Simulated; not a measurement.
Consider the formal exchange of groups at the Si–C bond: `C[SiH2]C1=C(F)C1` + `CCC` → `CC[SiH2]C` + `CC1=C(F)C1`.

Isolated molecules relaxed with PBE0-D4/def2-TZVP; ΔE leaves out vibrations. CCSD(T)/CBS is the MP2 limit (def2-TZVPP, def2-QZVPP) plus CCSD(T) − MP2 in def2-TZVPP, frozen cores. DFT in def2-TZVPP. Each species was taken in one conformer, which may not be the lowest.

```
         level  ΔE (kJ/mol)
   LDA (SPW92)         12.4
        B97M-V         21.9
 HF/def2-QZVPP         26.8
MP2/def2-QZVPP         23.7
```

**Question.** What does CCSD(T)/CBS give? (Best estimate.)

**Answer.** The calculation gave: +22.8 kJ/mol. The listed levels differ from it by -10.4, -0.9, 4.0, 0.9 kJ/mol.

**Question.** What do rigid-rotor, harmonic-oscillator terms from PBE0-D4/def2-TZVP frequencies (298.15 K, 1 bar) make of the CCSD(T)/CBS value? (Estimate.)

**Answer.** The calculation gave: ΔZPE = -2.6 kJ/mol, ΔH = +20.2 kJ/mol, ΔS = 5 J/(mol·K), ΔG = +18.6 kJ/mol. Modes under 50 cm⁻¹ make the entropy rough.

Largest T1 diagnostic among the species: 0.011.

Leaving LDA and LC-ωPBE aside and taking each functional with its dispersion term where it has one, the values, not all of them listed here, spread over 6.9 kJ/mol, from PBE-D4 to B2PLYP. LDA lies −5.0 kJ/mol from PBE without D4.

CCSD(T)/CBS has its own doubt, a few kJ/mol and more with outer-core shells, so smaller differences from it don't rank the levels.

Wall-clock times of runs on species here (10 to 14 atoms): PBE0-D4/def2-TZVPP single point (4 runs), 1.9 to 4 s each; LC-wPBE/def2-TZVPP single point (2 runs), 3.2 to 3.4 s each; MP2/def2-QZVPP single point (4 runs), 18 to 37 s each; PBE0-D4/def2-TZVP vibrational analysis (4 runs), 1.7 to 4 min each. They ran on 2 to 4 threads of various Arm Neoverse and Intel Xeon processors (where recorded). Some hosts were shared with other jobs. The program was a development build.
